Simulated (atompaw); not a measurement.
**Building the PAW (atompaw) potential for U (Z = 92) (PBE, scalar-relativistic).**

uranium (U), PAW, made with atompaw 4.2.0.5 (PBE, scalar-relativistic). Core [Rn], reference 5f3 6d1 7s2 7p0. Waves: 7s (bound): rc 3.00 bohr; 7s channel at 3 Ry: rc 3.00 bohr; 7p (bound, empty): rc 3.00 bohr; 7p channel at 1.4 Ry: rc 3.00 bohr; 6d (bound): rc 3.00 bohr; 6d channel at 0.9 Ry: rc 3.00 bohr; 5f (bound): rc 3.00 bohr; 5f channel at 2.6 Ry: rc 3.00 bohr. Local part: troulliermartins scheme with l = 4 at -0.5 Ry, radius 2.75 bohr. Core correction: smooth core density matched at 2.24 bohr. Augmentation charge: gaussian compensation charge, radius 3.00 bohr; PAW radius 3.00 bohr; waves and projectors: custom polynom vanderbiltortho.

All-electron outer shells of the reference configuration (PBE, scalar-relativistic, ld1.x):

```
shell  level (eV)  outermost node (bohr)  outermost maximum (bohr)
   6s      -47.86                   0.78                      1.35
   6p      -23.24                   0.89                      1.61
   7s       -4.23                   1.75                      3.50
   5f       -3.34                   0.44                      1.05
   6d       -2.33                   1.07                      2.41
   7p       -1.15                   2.22                      4.97
```

Results:

```
Cutoffs needed                                           : 12 Ry and 21 Ry (the cutoffs (Ry, on a coarse ladder) from which the occupation-weighted sum of valence levels, in a spherical-Bessel basis at the reference potential, stays within 10 and 1 mRy of its value at 400 Ry)
Ghost test                                               : ghost states, extra bound levels that the all-electron valence spectrum of the same l lacks: s at -84.2 eV, p at -23.5 eV; a true bound ghost makes a file unfit for plane-wave use (spherical-Bessel basis up to 400 Ry, 20 bohr box)
Lowest eigenvalue of the overlap operator                : 0.11 (s channel)
Overlap eigenvalues printed by atompaw (projector basis) : 0.00158, 0.012, 0.727, 12.9, 26, 104, 175, 5.15e+04
Share of each valence orbital outside the PAW sphere     : 7s 78 %, 7p 96 %, 6d 50 %, 5f 5 %
```

Generation and tests took about 15 s on one core of a shared server CPU.
